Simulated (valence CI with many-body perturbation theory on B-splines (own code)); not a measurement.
**Fl64+: E2, M1 decay**

Calculated by relativistic CI+MBPT: four valence electrons over a frozen Dirac-Fock core [Kr] 4d10, a basis of 7 s, 7 p, 7 d, 7 f, 4 g, 2 h functions for each j, with the one-electron correlation potential Σ1 (screened to all orders), the two-electron term Σ2, the three-electron term Σ3, Breit, model QED; selected single and double excitations, second order for the rest, scaled by the run's own slope (own B-spline code, finite nucleus).

No measured spectrum was set against this ion. As an estimate, large intervals hold to a few tenths of a per cent, small ones and those within an open d or f shell to about a per cent. The list stops below the first excitations out of the core. The start configuration was taken from a lighter ion of the sequence.

Lines 1 to 50 of 120 in falling wavelength, among levels below 2789700 cm⁻¹, chosen from the decays that carry over 1 % of a level's rate. Wavelengths and rates use the calculated energies. Electric multipoles are in the length gauge, E1 and E2 with the static RPA response of the core. Weak lines are less certain than strong ones. Lines between different terms over intervals too small for the method are left out, as are lines whose strength nearly cancels. Branching is blank where the lifetime is uncertain.

Levels are named by their leading jj configuration (3d3/2^4 stands for four electrons in 3d with j = 3/2), which in mixed levels can hold well under half, so a name can repeat and another be missing. Letters in brackets count levels of one name in rising energy.

```csv
λ vac (nm),Upper,Lower,Type,A (s⁻¹),Branch %
2628,(4f5/2^3 4f7/2) J=8,(4f5/2^3 4f7/2) J=7,M1,3.58e-01,100.0
1768,(4f5/2^3 4f7/2) J=7,(4f5/2^3 4f7/2) J=6 [a],M1,2.06e+00,100.0
278.5,(4f5/2^3 4f7/2) J=3 [c],(4f5/2^3 4f7/2) J=4 [c],M1,4.19e+02,1.9
175.7,(4f5/2^3 4f7/2) J=6 [a],(4f5/2^3 4f7/2) J=5 [a],M1,2.73e+03,96.9
165.1,(4f5/2^4) J=2,(4f5/2^4) J=4,E2,4.56e-02,100.0
139.0,(4f5/2^3 4f7/2) J=2 [c],(4f5/2^3 4f7/2) J=1 [b],M1,4.16e+03,4.7
131.7,(4f5/2^3 4f7/2) J=4 [b],(4f5/2^3 4f7/2) J=3 [b],M1,2.29e+03,4.1
116.4,(4f5/2^3 4f7/2) J=5 [b],(4f5/2^3 4f7/2) J=4 [a],M1,2.69e+03,3.2
101.2,(4f5/2^3 4f7/2) J=6 [b],(4f5/2^3 4f7/2) J=5 [b],M1,1.14e+03,23.1
99.47,(4f5/2^3 4f7/2) J=3 [c],(4f5/2^3 4f7/2) J=4 [b],M1,1.57e+03,7.2
98.59,(4f5/2^3 4f7/2) J=5 [c],(4f5/2^3 4f7/2) J=4 [b],M1,3.17e+03,
98.42,(4f5/2^3 4f7/2) J=4 [c],(4f5/2^3 4f7/2) J=5 [b],M1,2.89e+03,5.1
84.14,(4f5/2^3 4f7/2) J=5 [b],(4f5/2^3 4f7/2) J=5 [a],M1,2.43e+03,2.9
72.35,(4f5/2^4) J=0,(4f5/2^4) J=2,E2,1.20e+01,100.0
72.25,(4f5/2^3 4f7/2) J=5 [c],(4f5/2^3 4f7/2) J=5 [b],M1,1.78e+03,
71.13,(4f5/2^3 4f7/2) J=4 [c],(4f5/2^3 4f7/2) J=3 [b],M1,2.03e+04,36.2
64.45,(4f5/2^3 4f7/2) J=6 [b],(4f5/2^3 4f7/2) J=7,M1,2.49e+03,50.7
64.17,(4f5/2^3 4f7/2) J=4 [b],(4f5/2^3 4f7/2) J=5 [a],M1,1.16e+03,2.1
62.63,(4f5/2^3 4f7/2) J=3 [c],(4f5/2^3 4f7/2) J=2 [b],M1,1.60e+03,7.4
62.18,(4f5/2^3 4f7/2) J=6 [b],(4f5/2^3 4f7/2) J=6 [a],M1,1.03e+03,20.9
61.60,(4f5/2^3 4f7/2) J=2 [c],(4f5/2^3 4f7/2) J=2 [b],M1,3.55e+03,4.0
56.66,(4f5/2^3 4f7/2) J=3 [c],(4f5/2^3 4f7/2) J=3 [b],M1,4.67e+03,21.4
53.94,(4f5/2^3 4f7/2) J=3 [c],(4f5/2^3 4f7/2) J=2 [a],M1,4.85e+03,22.3
53.34,(4f5/2^3 4f7/2) J=4 [c],(4f5/2^3 4f7/2) J=4 [a],M1,7.29e+03,13.0
53.17,(4f5/2^3 4f7/2) J=2 [c],(4f5/2^3 4f7/2) J=2 [a],M1,2.32e+03,2.6
52.61,(4f5/2^3 4f7/2) J=3 [c],(4f5/2^3 4f7/2) J=3 [a],M1,9.54e+02,4.4
51.88,(4f5/2^3 4f7/2) J=2 [c],(4f5/2^3 4f7/2) J=3 [a],M1,2.18e+03,2.4
49.91,(4f5/2^3 4f7/2) J=5 [c],(4f5/2^3 4f7/2) J=6 [a],M1,1.62e+03,
45.93,(4f5/2^3 4f7/2) J=6 [b],(4f5/2^3 4f7/2) J=5 [a],M1,2.44e+02,5.0
44.77,(4f5/2^3 4f7/2) J=3 [c],(4f5/2^3 4f7/2) J=4 [a],M1,7.84e+02,3.6
44.59,(4f5/2^3 4f7/2) J=5 [c],(4f5/2^3 4f7/2) J=4 [a],M1,3.17e+03,
40.96,(4f5/2^2 4f7/2^2) J=3 [b],(4f5/2^3 4f7/2) J=3 [c],M1,2.93e+04,3.4
38.87,(4f5/2^3 4f7/2) J=5 [c],(4f5/2^3 4f7/2) J=5 [a],M1,3.38e+03,
36.95,(4f5/2^2 4f7/2^2) J=4 [c],(4f5/2^3 4f7/2) J=4 [c],M1,8.85e+04,4.9
36.71,(4f5/2^2 4f7/2^2) J=5 [b],(4f5/2^3 4f7/2) J=6 [b],M1,1.97e+04,2.2
35.71,(4f5/2^2 4f7/2^2) J=3 [b],(4f5/2^3 4f7/2) J=4 [c],M1,4.76e+04,5.5
35.38,(4f5/2^2 4f7/2^2) J=7 [b],(4f5/2^3 4f7/2) J=6 [b],M1,7.37e+03,
33.22,(4f5/2^2 4f7/2^2) J=0 [a],(4f5/2^3 4f7/2) J=1 [b],M1,8.78e+04,
31.55,(4f5/2^2 4f7/2^2) J=5 [a],(4f5/2^3 4f7/2) J=5 [b],M1,2.23e+05,12.1
31.10,(4f5/2^2 4f7/2^2) J=4 [b],(4f5/2^3 4f7/2) J=4 [b],M1,9.33e+04,7.5
30.83,(4f5/2^2 4f7/2^2) J=6 [a],(4f5/2^3 4f7/2) J=6 [a],M1,2.09e+05,8.5
29.83,(4f5/2^2 4f7/2^2) J=4 [c],(4f5/2^3 4f7/2) J=4 [b],M1,2.52e+04,1.4
29.55,(4f5/2^3 4f7/2) J=1 [b],(4f5/2^4) J=0,M1,9.15e+05,93.8
29.43,(4f5/2^3 4f7/2) J=1 [a],(4f5/2^4) J=2,M1,6.95e+05,100.0
29.01,(4f5/2^2 4f7/2^2) J=3 [b],(4f5/2^3 4f7/2) J=4 [b],M1,1.33e+05,15.4
28.63,(4f5/2^2 4f7/2^2) J=2 [a],(4f5/2^3 4f7/2) J=2 [b],M1,2.57e+04,1.3
28.56,(4f5/2^3 4f7/2) J=5 [a],(4f5/2^4) J=4,M1,1.39e+06,100.0
28.40,(4f5/2^2 4f7/2^2) J=7 [a],(4f5/2^3 4f7/2) J=7,M1,5.15e+05,39.5
28.26,(4f5/2^2 4f7/2^2) J=3 [a],(4f5/2^3 4f7/2) J=2 [b],M1,9.64e+04,5.3
28.10,(4f5/2^3 4f7/2) J=3 [a],(4f5/2^4) J=2,M1,2.75e+04,6.4
```

The run behind this needed 85 s on one thread of Intel Xeon at 2.3 GHz. The host was shared, so the time is rough.
